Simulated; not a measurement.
A set of 12 reactions (isomerisation), with CCSD(T)/CBS values in kJ/mol:

```json
{"reaction": "`[SiH3][CH](S)[GaH2]` → `[CH3][Ga]([SiH3])[SH]`", "ΔE": "-165.1"}
{"reaction": "`COCCOC(C)=O` → `C1COCOCCO1`", "ΔE": "92.4"}
{"reaction": "`C[SiH2][Se][SiH3]` → `C[SiH2][SiH2][SeH]`", "ΔE": "68.1"}
{"reaction": "`[CH3][AlH][CH2]N[SiH3]` → `C[SiH](N)[CH2][AlH2]`", "ΔE": "-106.0"}
{"reaction": "`C[C@@H]1CC[C@H](C)C1` → `C=C(CC)C(C)C`", "ΔE": "63.2"}
{"reaction": "`C[C@@H]1C=N[Si@H]1F` → `C=N/C([SiH3])=C\\F`", "ΔE": "309.0"}
{"reaction": "`C[SiH2]C(F)(F)Cl` → `F[C@@H]([SiH3])[C@@H](F)Cl`", "ΔE": "73.6"}
{"reaction": "`[SiH3]O/C=[CH]\\[GaH2]` → `O/[C]([GaH2])=C/[SiH3]`", "ΔE": "100.9"}
{"reaction": "`C[SiH2][Se][SiH3]` → `[SiH3]C[SiH2][SeH]`", "ΔE": "63.9"}
{"reaction": "`C[SiH](S)[GaH2]` → `[CH3][Ga]([SiH3])[SH]`", "ΔE": "-50.6"}
{"reaction": "`[CH3][AlH][CH2]N[SiH3]` → `[CH3][AlH][NH][SiH2]C`", "ΔE": "-203.5"}
{"reaction": "`C[SiH2][GaH][NH2]` → `CN[SiH2][GaH2]`", "ΔE": "103.1"}
```

Program: an electronic-structure code. Geometries: PBE0-D4/def2-TZVP. ΔE: electronic, gas phase. CCSD(T)/CBS is the MP2 limit (def2-TZVPP, def2-QZVPP) plus CCSD(T) − MP2 in def2-TZVPP, frozen cores. Double bonds are as drawn, so ΔE can hold a change between cis and trans. Functionals use def2-TZVPP. B3LYP here is the variant with VWN-RPA as its local correlation; programs differ in this. For Ga, Se outer-core shells are correlated without core-valence functions, which leaves a few kJ/mol of doubt a bond. Scalar relativity is left out up to krypton. One conformer a species, not always the lowest. Close contacts that the SMILES don't draw, and that count in the energies: Ga···S 2.58 Å in `[SiH3][CH](S)[GaH2]`; H···Ga 2.02 Å in `[SiH3]O/C=[CH]\[GaH2]`; Ga···S 2.78 Å in `C[SiH](S)[GaH2]`.

**Question.** Give the mean, mean absolute and largest difference (level minus CCSD(T)/CBS, kJ/mol) for: PBE-D4, r2SCAN-D4, PBE0-D4, B3LYP-D4, ωB97M-V, B2PLYP, PBE, HF/def2-TZVPP, SCS-MP2/def2-TZVPP, CCSD(T)/def2-TZVPP, MP2/def2-QZVPP, SCS-MP2/def2-QZVPP, HF/CBS(def2), CCSD/CBS(def2). (Estimate.)

**Answer.** The calculation gave: 
| level | mean | mean absolute | largest |
| --- | --- | --- | --- |
| PBE-D4 | -1.7 | 9.7 | -30.2 |
| r2SCAN-D4 | 0.6 | 5.0 | -13.0 |
| PBE0-D4 | -0.3 | 7.7 | 13.3 |
| B3LYP-D4 | -4.6 | 7.4 | -30.8 |
| ωB97M-V | 0.6 | 3.7 | -9.6 |
| B2PLYP | -2.5 | 5.3 | -13.4 |
| PBE | -2.4 | 10.4 | -29.8 |
| HF/def2-TZVPP | -6.1 | 11.0 | -23.6 |
| SCS-MP2/def2-TZVPP | 0.4 | 3.3 | 6.7 |
| CCSD(T)/def2-TZVPP | -1.5 | 2.6 | -6.9 |
| MP2/def2-QZVPP | 3.8 | 5.4 | 19.4 |
| SCS-MP2/def2-QZVPP | 1.2 | 3.3 | 6.7 |
| HF/CBS(def2) | -5.7 | 10.7 | -24.6 |
| CCSD/CBS(def2) | -0.7 | 2.0 | 3.9 |

The largest T1 diagnostic in the set is 0.014, for `[SiH3]O/C=[CH]\[GaH2]` (customary mark 0.02).

CCSD(T)/CBS is a level of theory with its own doubt, and the functionals carry their triple-zeta basis error, so these figures describe this set and don't rank the functionals.

Wall times of runs on species here (11 to 21 atoms): PBE-D4/def2-TZVPP single point (21 runs), 1.3 to 5.5 s each on 2 to 4 threads, plus one NVIDIA H100 GPU for 4 of the runs; r2SCAN-D4/def2-TZVPP single point (21 runs), 2 to 8.5 s each on 2 to 4 threads, plus one NVIDIA H100 GPU for 4 of the runs; B97M-V/def2-TZVPP single point (17 runs), 3.2 to 16 s each on 2 to 4 threads, plus one NVIDIA H100 GPU for 4 of the runs; wB97M-V/def2-TZVPP single point (21 runs), 4.4 to 21 s each on 2 to 4 threads, plus one NVIDIA H100 GPU for 4 of the runs; PBE0-D4/def2-TZVP relaxation (21 runs), 16 s to 2.2 min each on 2 to 4 threads, plus one NVIDIA H100 GPU for 5 of the runs; CCSD(T)/def2-TZVPP single point (21 runs), 4.3 s to 19 min each on 2 to 4 threads, plus one NVIDIA H100 GPU for 5 of the runs. They ran on various AMD EPYC, Arm Neoverse and Intel Xeon processors. The hosts and some GPUs were shared, and the program was a development build.
